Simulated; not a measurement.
The numbers below are computed, except where a source is named.
Ionisation ladder of chromium, from Cr to Cr10+. Each ion is in the ground configuration listed by NIST, and IE = E(next ion) - E(this ion). Level of theory: non-relativistic Kohn-Sham, SCAN, spin-polarised, spherical densities, point nucleus; open shells are filled with parallel spins first; meta-GGA in the generalised Kohn-Sham scheme (a radial shooting solver on a logarithmic mesh with Libxc functionals).

| species | configuration | IE, Delta-SCF (eV) | -e(HOMO) (eV) | HOMO | <r> HOMO (bohr) | IE, NIST (eV) | kind | error (eV) |
|---|---|---|---|---|---|---|---|---|
| Cr | [Ar] 3d5 4s1 | 7.405 | 3.993 | 3d up | 1.46 | 6.767 | exp. | +0.639 |
| Cr+ | [Ar] 3d5 | 17.467 | 11.090 | 3d up | 1.36 | 16.486 | exp. | +0.981 |
| Cr2+ | [Ar] 3d4 | 32.372 | 24.441 | 3d up | 1.20 | 30.96 | exp. | +1.413 |
| Cr3+ | [Ar] 3d3 | 49.778 | 40.696 | 3d up | 1.09 | 49.16 | semi-emp. | +0.618 |
| Cr4+ | [Ar] 3d2 | 69.310 | 59.220 | 3d up | 1.01 | 69.46 | semi-emp. | -0.150 |
| Cr5+ | [Ar] 3d1 | 90.508 | 79.624 | 3d up | 0.948 | 90.635 | exp. | -0.127 |
| Cr6+ | [Ar] | 161.18 | 149.55 | 3p | 0.874 | 160.3 | semi-emp. | +0.9 |
| Cr7+ | [Ne] 3s2 3p5 | 184.73 | 172.91 | 3p down | 0.855 | 184.8 | semi-emp. | 0.0 |
| Cr8+ | [Ne] 3s2 3p4 | 208.25 | 196.52 | 3p down | 0.836 | 209.5 | semi-emp. | -1.3 |
| Cr9+ | [Ne] 3s2 3p3 | 243.55 | 230.45 | 3p up | 0.811 | 244.5 | semi-emp. | -0.9 |
| Cr10+ | [Ne] 3s2 3p2 | 269.91 | 256.72 | 3p up | 0.795 | 270.8 | semi-emp. | -0.9 |

Reference values: NIST Atomic Spectra Database (exp. = measured, semi-emp. = semi-empirical, theory = theoretical value adopted there). The ionisation energy per charge of the ion left behind rises most, in proportion, at Cr6+ ([Ar]), from 15.085 to 23.026 eV. Against the entries that are not theoretical the mean signed error is +1.8 % and the largest +9.4 %. Open shells are spherical and high-spin; term and fine-structure splittings are not resolved.

Timing: 12 timed runs behind this needed 0.11 to 3.4 s of wall time each (median 0.13 s), on one thread (processor not recorded).
